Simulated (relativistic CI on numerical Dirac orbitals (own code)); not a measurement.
A reference radial Dirac CI calculation of Ts⁺ gave the lowest total energy -53330.10277 Ha in 12 SCF steps, from this input:

```
atom Ts  Z=117  charge=1  electrons=116
nucleus A=294  rms_radius_fm=6.1289
hamiltonian dirac-coulomb  breit=on  qed=on  c_scale=1
orbitals kli  potential=per-configuration
slater_scale 1
correlation none
mixing on
grid step=0.0125 r_max=161.8
scf mixing=0.4 start=green max_iterations=150 tolerance=2e-08 node_fill=0.05
configurations
  [Rn] 5f14 6d10 7s2 7p4
end
```

One setting was then changed (and the iteration limit cut to 71), and the output read:

```
SCF 1: [Rn] 5f14 6d10 7s2 7p4
 iter      energy (Ha)   residual   last orbital (Ha)
    1    -53439.808969   3.39e+00     -0.83934
    2    -53483.580047   1.63e+00     -0.55448
    3    -53490.608570   6.30e-01     -0.52580
    4    -53491.882197   5.74e-02     -0.55045
    5    -53491.894662   3.11e-02     -0.53719
    6    -53491.905542   1.14e-02     -0.53969
    7    -53491.906699   2.52e-03     -0.54268
    8    -53491.906719   3.36e-04     -0.54201
    9    -53491.906770   9.54e-05     -0.54204
   10    -53491.906761   2.53e-07     -0.54207
   11    -53491.906761   1.36e-07     -0.54207
   12    -53491.906761   4.37e-09     -0.54207
error: orbital 6p1/2 not found
end: not converged
```

Problem. Which setting was changed?
A. start potential
B. charge
C. end of the grid
D. configuration list

Solution. C. The end of the grid at 4.85 bohr. This setting is bad on purpose; its numbers may not be properties of the ion.
